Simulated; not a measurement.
One change: `C[N]=[Mo]([F])([F])=[N]C` becomes `C[N]=[W]([F])([F])=[N]C`.

PBE0-D4/def2-TZVP geometries, multiplicity 1.

Elements past krypton have def2 core potentials.

| property | `C[N]=[Mo]([F])([F])=[N]C` |
| --- | --- |
| HOMO energy (PBE0/def2-TZVPP) / eV | -7.47 |
| LUMO energy (PBE/def2-TZVPP) / eV | -2.27 |
| HOMO–LUMO gap (B3LYP/def2-TZVPP) / eV | 5.49 |
| size of the dipole moment (ωB97M-V/def2-TZVPP) / D | 3.84 |
| HOMO–LUMO gap (ωB97M-V/def2-TZVPP) / eV | 10.17 |
| size of the dipole moment (B3LYP/def2-TZVPP) / D | 3.87 |

Task: What does the change do to each property? (Estimate.)

Result: The calculation gave: 
```csv
property,`C[N]=[W]([F])([F])=[N]C`,shift
HOMO energy (PBE0/def2-TZVPP) / eV,-7.30,0.17
LUMO energy (PBE/def2-TZVPP) / eV,-1.89,0.38
HOMO–LUMO gap (B3LYP/def2-TZVPP) / eV,5.74,0.25
size of the dipole moment (ωB97M-V/def2-TZVPP) / D,2.85,-0.99
HOMO–LUMO gap (ωB97M-V/def2-TZVPP) / eV,10.42,0.25
size of the dipole moment (B3LYP/def2-TZVPP) / D,2.95,-0.92
```

With PBE0 the HOMO rises by 0.17 eV and the LUMO rises by 0.43 eV, so the gap widens by about 0.26 eV. PBE moves the HOMO by 0.14 eV and ωB97M-V by 0.17 eV. Dipoles are sizes alone; their direction can turn.

B3LYP here is the variant with VWN-RPA as its local correlation; programs differ in this.

Positive LUMOs are unbound, so they and the gaps depend on the basis.

Wall times of runs on species here (13 atoms): B97M-V/def2-TZVPP single point (2 runs), 4.7 to 8 s each; PBE0-D4/def2-TZVPP single point (2 runs), 6.5 to 11 s each; PBE0-D4/def2-TZVP relaxation (2 runs), 37 to 84 s each; PBE0-D4/def2-TZVP vibrational analysis (2 runs), 2.7 to 3.4 min each. They ran on one NVIDIA H100 GPU, with 2 threads of AMD EPYC 7R13. The hosts and some GPUs were shared, so the times are rough. The program was a development build.
